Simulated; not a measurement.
All-electron atom: Mo+ in [Ar] 3d10 4s2 4p5 4d6 (not the ground configuration). Method: scalar-relativistic Kohn-Sham, OLYP, spin-unpolarised, spherical densities, finite nucleus; Fermi nuclear charge, rms radius 4.4091 fm; computed with a radial shooting solver on a logarithmic mesh with Libxc functionals.

Local quantities along the radius. ELF = 1/(1 + alpha^2) is the electron localisation function; alpha = (tau - tau_W)/tau_unif compares the Pauli kinetic energy density with that of the uniform gas. tau is taken from the large components.

| r (bohr) | ELF | alpha |
|---|---|---|
| 0.001392 | 1.000 | 0.02141 |
| 0.001871 | 1.000 | 0.02164 |
| 0.002516 | 0.999 | 0.02254 |
| 0.003382 | 0.999 | 0.02434 |
| 0.004584 | 0.999 | 0.02759 |
| 0.006163 | 0.999 | 0.03296 |
| 0.008286 | 0.998 | 0.04224 |
| 0.01114 | 0.997 | 0.05924 |
| 0.0151 | 0.991 | 0.09458 |
| 0.0203 | 0.971 | 0.1724 |
| 0.02729 | 0.882 | 0.3660 |
| 0.03669 | 0.591 | 0.8323 |
| 0.04933 | 0.322 | 1.452 |
| 0.06686 | 0.401 | 1.223 |
| 0.08989 | 0.682 | 0.6821 |
| 0.1208 | 0.766 | 0.5534 |
| 0.1625 | 0.520 | 0.9608 |
| 0.2202 | 0.289 | 1.570 |
| 0.2961 | 0.595 | 0.8250 |
| 0.398 | 0.778 | 0.5348 |
| 0.5351 | 0.585 | 0.8424 |
| 0.7253 | 0.179 | 2.143 |
| 0.9751 | 0.550 | 0.9042 |
| 1.311 | 0.701 | 0.6538 |
| 1.763 | 0.465 | 1.072 |
| 2.389 | 0.187 | 2.087 |
| 3.212 | 0.061 | 3.907 |
| 4.318 | 0.013 | 8.584 |
| 5.805 | 0.001 | 28.20 |
| 7.868 | 0.000 | 190.3 |

On this mesh the ELF has minima near r = 0.057, 0.22, 0.73 bohr, which separate the shells, and maxima near 0.12 (0.77), 0.40 (0.78), 1.3 (0.70).

Cost: the run behind this took 0.14 s on one thread (processor not recorded).
